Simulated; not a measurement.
Values are calculated unless marked as measured or tabulated.
All-electron atom: Ac72+ in [Ne] 3s2 3p5. Level of theory: Dirac Kohn-Sham, PBE, spin-unpolarised, spherical densities, point nucleus; open shells are shared between the two j in proportion to 2j + 1 (a radial shooting solver on a logarithmic mesh with Libxc functionals).

Unscreened Slater integrals over Kohn-Sham orbitals (cm^-1). Large and small components are both included. Empty in this configuration: 3d3/2.

\begin{tabular}{lr}
integral & value \\ \hline
F0(3p3/2,3p3/2) & 1315600 \\
F2(3p3/2,3p3/2) & 649570 \\
F0(3p3/2,3p1/2) & 1380300 \\
G2(3p3/2,3p1/2) & 642300 \\
F0(3p3/2,3s1/2) & 1334900 \\
G1(3p3/2,3s1/2) & 856630 \\
F0(3p3/2,2p3/2) & 1741600 \\
F2(3p3/2,2p3/2) & 464690 \\
G0(3p3/2,2p3/2) & 188560 \\
G2(3p3/2,2p3/2) & 206620 \\
F0(3p3/2,3d3/2) & 1401300 \\
F2(3p3/2,3d3/2) & 651850 \\
G1(3p3/2,3d3/2) & 644790 \\
G3(3p3/2,3d3/2) & 439970 \\
F0(3p1/2,3p1/2) & 1461100 \\
F0(3p1/2,3s1/2) & 1403700 \\
G1(3p1/2,3s1/2) & 854600 \\
F0(3p1/2,2p3/2) & 1896900 \\
G2(3p1/2,2p3/2) & 210550 \\
F0(3p1/2,3d3/2) & 1486700 \\
G1(3p1/2,3d3/2) & 792310 \\
F0(3s1/2,3s1/2) & 1358800 \\
F0(3s1/2,2p3/2) & 1767400 \\
G1(3s1/2,2p3/2) & 183850 \\
F0(3s1/2,3d3/2) & 1428500 \\
G2(3s1/2,3d3/2) & 551770 \\
F0(2p3/2,2p3/2) & 3479500 \\
F2(2p3/2,2p3/2) & 1653600 \\
F0(2p3/2,3d3/2) & 1950200 \\
F2(2p3/2,3d3/2) & 649580 \\
G1(2p3/2,3d3/2) & 590130 \\
G3(2p3/2,3d3/2) & 340870 \\
F0(3d3/2,3d3/2) & 1552500 \\
F2(3d3/2,3d3/2) & 798050 \\
\end{tabular}

Time and hardware: the run behind this took 0.09 s of wall time on one thread (processor not recorded).
